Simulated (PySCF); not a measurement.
PySCF input for C3H3F4, SMILES F[C](CC(F)F)F (connectivity only; charge and spin as stated), charge +1, multiplicity 1, B3LYP/def2-TZVP. Geometry: PBE0-D3(BJ)/def2-SVP. The multiplicity is an assumed one; no other spin state was optimised. The isomer is the one that the SMILES or the coordinates give; other isomers of the formula were not compared. Other conformers were not sampled.

```python
import numpy as np
from pyscf import gto, scf, dft, lo
from pyscf.data import radii
from pyscf.prop.polarizability import rks as pol

mol = gto.M(
    atom='''
    F     1.63657747   -0.29373407   -1.03765614
    C     1.23002312   -0.10127743    0.12322375
    F     1.94846605    0.65919758    0.80461305
    C    -0.00233701   -0.65750793    0.61357722
    C    -1.24011999    0.25994646    0.20550811
    F    -1.10106944    0.57248659   -1.08142412
    F    -2.31605589   -0.47176187    0.39279605
    H    -0.18499112   -1.62174207    0.11161259
    H     0.02379208   -0.75604676    1.70875362
    H    -1.27546121    1.17512802    0.82081979
    ''',
    basis='def2-TZVP',
    charge=1,
    spin=0,
    max_memory=1600,
    verbose=4,
)
mf = dft.RKS(mol, xc='b3lyp').density_fit(auxbasis='def2-universal-jkfit')
mf.grids.level = 3
mf.conv_tol = 1e-10
mf.max_cycle = 100
mf.kernel()
mf.analyze()

# [left out here: the lines that compute and print the populations, bond orders and multipoles]
```

Log of the run:

```
PySCF version 2.14.0

[INPUT] verbose = 4
[INPUT] num. atoms = 10
[INPUT] num. electrons = 56
[INPUT] charge = 1
[INPUT] spin (= nelec alpha-beta = 2S) = 0
[INPUT] symmetry False subgroup None
[INPUT] Mole.unit = angstrom
[INPUT] Symbol           X                Y                Z      unit          X                Y                Z       unit  Magmom
[INPUT]  1 F      1.636577470000  -0.293734070000  -1.037656140000 AA    3.092683199934  -0.555076945754  -1.960885916073 Bohr   0.0
[INPUT]  2 C      1.230023120000  -0.101277430000   0.123223750000 AA    2.324406823683  -0.191386605300   0.232859139542 Bohr   0.0
[INPUT]  3 F      1.948466050000   0.659197580000   0.804613050000 AA    3.682067197513   1.245702888176   1.520498300751 Bohr   0.0
[INPUT]  4 C     -0.002337010000  -0.657507930000   0.613577220000 AA   -0.004416308850  -1.242509912430   1.159492902072 Bohr   0.0
[INPUT]  5 C     -1.240119990000   0.259946460000   0.205508110000 AA   -2.343487142698   0.491227616450   0.388354044277 Bohr   0.0
[INPUT]  6 F     -1.101069440000   0.572486590000  -1.081424120000 AA   -2.080719685728   1.081842865086  -2.043595411299 Bohr   0.0
[INPUT]  7 F     -2.316055890000  -0.471761870000   0.392796050000 AA   -4.376711321286  -0.891500730313   0.742276957311 Bohr   0.0
[INPUT]  8 H     -0.184991120000  -1.621742070000   0.111612590000 AA   -0.349582552277  -3.064648356985   0.210917227153 Bohr   0.0
[INPUT]  9 H      0.023792080000  -0.756046760000   1.708753620000 AA    0.044960515134  -1.428721313765   3.229076356159 Bohr   0.0
[INPUT] 10 H     -1.275461210000   1.175128020000   0.820819790000 AA   -2.410272369406   2.220670119102   1.551124600723 Bohr   0.0

nuclear repulsion = 332.503882792111
number of shells = 89
number of NR pGTOs = 346
number of NR cGTOs = 235
basis = def2-TZVP
ecp = {}


[settings echo left out]
init E= -516.837114109605
  HOMO = -0.353920879526044  LUMO = -0.0919311063591657  gap/eV = 7.12910
cycle= 1 E= -515.162614423145  delta_E= 1.67  |g|= 1.06  |ddm|= 2.66
  HOMO = -0.528147781004843  LUMO = -0.474367351295012  gap/eV = 1.46344
cycle= 2 E= -514.614633500534  delta_E= 0.548  |g|= 2.09  |ddm|=  1.7
  HOMO = -0.585604672810344  LUMO = -0.361933470103647  gap/eV = 6.08640
cycle= 3 E= -515.349355858517  delta_E= -0.735  |g|= 0.251  |ddm|= 1.24
  HOMO = -0.556850593755961  LUMO = -0.370173781279878  gap/eV = 5.07973
cycle= 4 E= -515.360178240452  delta_E= -0.0108  |g|= 0.111  |ddm|= 0.254
  HOMO = -0.560992063431904  LUMO = -0.365041598668228  gap/eV = 5.33208
cycle= 5 E= -515.361976387751  delta_E= -0.0018  |g|= 0.0326  |ddm|= 0.0694
  HOMO = -0.562713226725219  LUMO = -0.364930456476735  gap/eV = 5.38194
cycle= 6 E= -515.362131301969  delta_E= -0.000155  |g|= 0.00897  |ddm|= 0.0223
  HOMO = -0.562782125950289  LUMO = -0.364765571257927  gap/eV = 5.38830
cycle= 7 E= -515.362143631738  delta_E= -1.23e-05  |g|= 0.002  |ddm|= 0.00538
  HOMO = -0.562908776262383  LUMO = -0.364505207084825  gap/eV = 5.39884
cycle= 8 E= -515.362144266808  delta_E= -6.35e-07  |g|= 0.000809  |ddm|= 0.00171
  HOMO = -0.562894192479849  LUMO = -0.364531912764189  gap/eV = 5.39771
cycle= 9 E= -515.362144374243  delta_E= -1.07e-07  |g|= 0.000215  |ddm|= 0.000483
  HOMO = -0.562897299326927  LUMO = -0.364561208163423  gap/eV = 5.39700
cycle= 10 E= -515.36214438175  delta_E= -7.51e-09  |g|= 9.88e-05  |ddm|= 0.00014
  HOMO = -0.562895424976492  LUMO = -0.364565409735654  gap/eV = 5.39683
cycle= 11 E= -515.362144383018  delta_E= -1.27e-09  |g|= 4.06e-05  |ddm|= 6.02e-05
  HOMO = -0.562891668918979  LUMO = -0.364562738698087  gap/eV = 5.39681
cycle= 12 E= -515.362144383294  delta_E= -2.77e-10  |g|= 9.6e-06  |ddm|= 2.69e-05
  HOMO = -0.562891861350643  LUMO = -0.364563299616812  gap/eV = 5.39680
cycle= 13 E= -515.362144383309  delta_E= -1.5e-11  |g|= 4.15e-06  |ddm|= 7.84e-06
  HOMO = -0.562892556228348  LUMO = -0.364563264557916  gap/eV = 5.39681
Extra cycle  E= -515.362144383306  delta_E= 2.96e-12  |g|= 6.07e-06  |ddm|= 6.73e-06
converged SCF energy = -515.362144383306
**** SCF Summaries ****
Total Energy =                        -515.362144383306372
Nuclear Repulsion Energy =             332.503882792111312
One-electron Energy =                -1359.606809271619568
Two-electron Energy =                  511.740782096201940
Two-electron Coulomb Energy =          570.720071573946029
DFT Exchange-Correlation Energy =      -58.979289477744075
HOMO-LUMO gap [eV] =                     5.396814914717320
**** MO energy ****
MO #1   energy= -25.0436777727201  occ= 2
MO #2   energy= -25.0424492264006  occ= 2
MO #3   energy= -24.9079787650956  occ= 2
MO #4   energy= -24.9066676886137  occ= 2
MO #5   energy= -10.7039851101841  occ= 2
MO #6   energy= -10.5757917975534  occ= 2
MO #7   energy= -10.4611801112238  occ= 2
MO #8   energy= -1.64121700944112  occ= 2
MO #9   energy= -1.57036830666239  occ= 2
MO #10  energy= -1.48732006012824  occ= 2
MO #11  energy= -1.42560792319866  occ= 2
MO #12  energy= -1.08622381238771  occ= 2
[...]
pop of  2 F 2pz           1.79955
pop of  2 F 3px           0.00438
pop of  2 F 3py           0.00356
pop of  2 F 3pz           0.00541
pop of  2 F 4px           0.00019
pop of  2 F 4py           0.00022
pop of  2 F 4pz           0.00019
pop of  2 F 3dxy          0.00331
pop of  2 F 3dyz          0.00315
pop of  2 F 3dz^2         0.00166
pop of  2 F 3dxz          0.00307
pop of  2 F 3dx2-y2       0.00214
pop of  2 F 4dxy          0.00040
pop of  2 F 4dyz          0.00036
pop of  2 F 4dz^2         0.00017
pop of  2 F 4dxz          0.00033
pop of  2 F 4dx2-y2       0.00019
pop of  2 F 4f-3          0.00007
pop of  2 F 4f-2          0.00024
pop of  2 F 4f-1          0.00006
pop of  2 F 4f+0          0.00009
pop of  2 F 4f+1          0.00007
pop of  2 F 4f+2          0.00008
pop of  2 F 4f+3          0.00009
pop of  3 C 1s            1.99988
pop of  3 C 2s            1.02927
pop of  3 C 3s            0.00361
pop of  3 C 4s            0.00177
pop of  3 C 5s            0.00013
pop of  3 C 2px           0.96597
pop of  3 C 2py           1.09902
pop of  3 C 2pz           1.16182
pop of  3 C 3px           0.00737
pop of  3 C 3py           0.00499
pop of  3 C 3pz           0.00578
pop of  3 C 4px           0.00105
pop of  3 C 4py           0.00087
pop of  3 C 4pz           0.00123
pop of  3 C 3dxy          0.00161
pop of  3 C 3dyz          0.00246
pop of  3 C 3dz^2         0.00211
pop of  3 C 3dxz          0.00168
pop of  3 C 3dx2-y2       0.00122
pop of  3 C 4dxy          0.00030
pop of  3 C 4dyz          0.00023
pop of  3 C 4dz^2         0.00044
pop of  3 C 4dxz          0.00055
pop of  3 C 4dx2-y2       0.00052
pop of  3 C 4f-3          0.00082
pop of  3 C 4f-2          0.00011
pop of  3 C 4f-1          0.00014
pop of  3 C 4f+0          0.00142
pop of  3 C 4f+1          0.00016
pop of  3 C 4f+2          0.00012
pop of  3 C 4f+3          0.00030
pop of  4 C 1s            1.99990
pop of  4 C 2s            0.93348
pop of  4 C 3s            0.00825
pop of  4 C 4s            0.00071
pop of  4 C 5s            0.00015
pop of  4 C 2px           0.75958
pop of  4 C 2py           0.95753
pop of  4 C 2pz           0.76506
pop of  4 C 3px           0.01177
pop of  4 C 3py           0.01044
pop of  4 C 3pz           0.01317
pop of  4 C 4px           0.00066
pop of  4 C 4py           0.00080
pop of  4 C 4pz           0.00077
pop of  4 C 3dxy          0.00336
pop of  4 C 3dyz          0.00543
pop of  4 C 3dz^2         0.00367
pop of  4 C 3dxz          0.00486
pop of  4 C 3dx2-y2       0.00424
pop of  4 C 4dxy          0.00038
pop of  4 C 4dyz          0.00029
pop of  4 C 4dz^2         0.00039
pop of  4 C 4dxz          0.00022
pop of  4 C 4dx2-y2       0.00043
pop of  4 C 4f-3          0.00076
pop of  4 C 4f-2          0.00027
pop of  4 C 4f-1          0.00061
pop of  4 C 4f+0          0.00077
pop of  4 C 4f+1          0.00026
pop of  4 C 4f+2          0.00015
pop of  4 C 4f+3          0.00019
pop of  5 F 1s            1.99996
pop of  5 F 2s            1.83237
pop of  5 F 3s            0.00478
pop of  5 F 4s            0.00074
pop of  5 F 5s            0.00004
pop of  5 F 2px           1.92571
pop of  5 F 2py           1.91747
pop of  5 F 2pz           1.55291
pop of  5 F 3px           0.00336
pop of  5 F 3py           0.00342
pop of  5 F 3pz           0.00198
pop of  5 F 4px           0.00020
pop of  5 F 4py           0.00014
pop of  5 F 4pz           0.00031
pop of  5 F 3dxy          0.00014
pop of  5 F 3dyz          0.00225
pop of  5 F 3dz^2         0.00453
pop of  5 F 3dxz          0.00184
pop of  5 F 3dx2-y2       0.00017
pop of  5 F 4dxy          0.00002
pop of  5 F 4dyz          0.00025
pop of  5 F 4dz^2         0.00052
pop of  5 F 4dxz          0.00019
pop of  5 F 4dx2-y2       0.00003
pop of  5 F 4f-3          0.00000
pop of  5 F 4f-2          0.00002
pop of  5 F 4f-1          0.00013
pop of  5 F 4f+0          0.00019
pop of  5 F 4f+1          0.00008
pop of  5 F 4f+2          0.00002
pop of  5 F 4f+3          0.00000
pop of  6 F 1s            1.99996
pop of  6 F 2s            1.82415
pop of  6 F 3s            0.00483
pop of  6 F 4s            0.00065
pop of  6 F 5s            0.00003
pop of  6 F 2px           1.64469
pop of  6 F 2py           1.80682
pop of  6 F 2pz           1.91662
pop of  6 F 3px           0.00225
pop of  6 F 3py           0.00357
pop of  6 F 3pz           0.00350
pop of  6 F 4px           0.00023
pop of  6 F 4py           0.00020
pop of  6 F 4pz           0.00014
pop of  6 F 3dxy          0.00372
pop of  6 F 3dyz          0.00064
pop of  6 F 3dz^2         0.00141
pop of  6 F 3dxz          0.00164
pop of  6 F 3dx2-y2       0.00218
pop of  6 F 4dxy          0.00041
pop of  6 F 4dyz          0.00007
pop of  6 F 4dz^2         0.00017
pop of  6 F 4dxz          0.00019
pop of  6 F 4dx2-y2       0.00023
pop of  6 F 4f-3          0.00017
pop of  6 F 4f-2          0.00006
pop of  6 F 4f-1          0.00003
pop of  6 F 4f+0          0.00004
pop of  6 F 4f+1          0.00008
pop of  6 F 4f+2          0.00002
pop of  6 F 4f+3          0.00008
pop of  7 H 1s            0.77711
pop of  7 H 2s            0.00775
pop of  7 H 3s            0.00386
pop of  7 H 2px           0.00019
pop of  7 H 2py           0.00078
pop of  7 H 2pz           0.00010
pop of  8 H 1s            0.78516
pop of  8 H 2s            0.00714
pop of  8 H 3s            0.00374
pop of  8 H 2px           0.00010
pop of  8 H 2py           0.00008
pop of  8 H 2pz           0.00087
pop of  9 H 1s            0.83725
pop of  9 H 2s            0.00832
pop of  9 H 3s            0.00421
pop of  9 H 2px           0.00034
pop of  9 H 2py           0.00117
pop of  9 H 2pz           0.00061
 [note: PySCF takes these on meta-Lowdin orbitals]
 ** Mulliken atomic charges  **
charge of    0F =     -0.05983
charge of    1C =      0.82586
charge of    2F =     -0.06917
charge of    3C =     -0.29698
charge of    4C =      0.51145
charge of    5F =     -0.25377
charge of    6F =     -0.21877
charge of    7H =      0.21021
charge of    8H =      0.20290
charge of    9H =      0.14810

WARN: System has nonzero charge 1; the dipole moment is origin-dependent.
Location of origin: [0. 0. 0.]

Dipole moment(X, Y, Z, Debye):  3.04397, -0.75502,  2.48046
Mulliken charges [ 0.0427  0.5485  0.0316 -0.2482  0.29   -0.1441 -0.1118  0.2188  0.2215
  0.151 ] spin [0. 0. 0. 0. 0. 0. 0. 0. 0. 0.]
lowdin charges [ 0.4621 -0.325   0.45   -0.1552 -0.4618  0.2194  0.2591  0.2053  0.197
  0.1491] spin [0. 0. 0. 0. 0. 0. 0. 0. 0. 0.]
meta_lowdin charges [-0.0598  0.8259 -0.0692 -0.297   0.5115 -0.2538 -0.2188  0.2102  0.2029
  0.1481] spin [0. 0. 0. 0. 0. 0. 0. 0. 0. 0.]
IAO charges [-0.0779  0.8669 -0.0863 -0.3744  0.5121 -0.2685 -0.2341  0.2456  0.2372
  0.1794] spin [0. 0. 0. 0. 0. 0. 0. 0. 0. 0.]
bond order F1-C2: Mayer 1.388, Wiberg (Lowdin) 2.120
bond order F1-F3: Mayer 0.035, Wiberg (Lowdin) 0.136
bond order C2-F3: Mayer 1.370, Wiberg (Lowdin) 2.107
bond order F1-C4: Mayer 0.004, Wiberg (Lowdin) 0.132
bond order C2-C4: Mayer 1.107, Wiberg (Lowdin) 1.363
bond order F3-C4: Mayer 0.005, Wiberg (Lowdin) 0.131
bond order C2-C5: Mayer 0.078, Wiberg (Lowdin) 0.202
bond order C4-C5: Mayer 0.852, Wiberg (Lowdin) 1.025
bond order C4-F6: Mayer 0.007, Wiberg (Lowdin) 0.112
bond order C5-F6: Mayer 1.088, Wiberg (Lowdin) 1.798
bond order C4-F7: Mayer 0.008, Wiberg (Lowdin) 0.125
bond order C5-F7: Mayer 1.150, Wiberg (Lowdin) 1.853
bond order C2-H8: Mayer 0.028, Wiberg (Lowdin) 0.113
bond order C4-H8: Mayer 0.899, Wiberg (Lowdin) 0.785
bond order C2-H9: Mayer 0.018, Wiberg (Lowdin) 0.107
bond order C4-H9: Mayer 0.915, Wiberg (Lowdin) 0.802
bond order C5-H10: Mayer 0.952, Wiberg (Lowdin) 0.860
dipole / D [ 3.044  -0.755   2.4805] traceless quadrupole (Buckingham) / D A [[ 3.0705 -2.554  -1.3546]
 [-2.554  -0.5068  0.6252]
 [-1.3546  0.6252 -2.5638]]
ESP charges [ 0.0181  0.7273  0.0099 -0.6091  0.3277 -0.1286 -0.0806  0.3034  0.283
  0.1489]
Isotropic polarizability 38.0052299075
Polarizability anisotropy 15.9584531085
```

Self-consistency was reached.
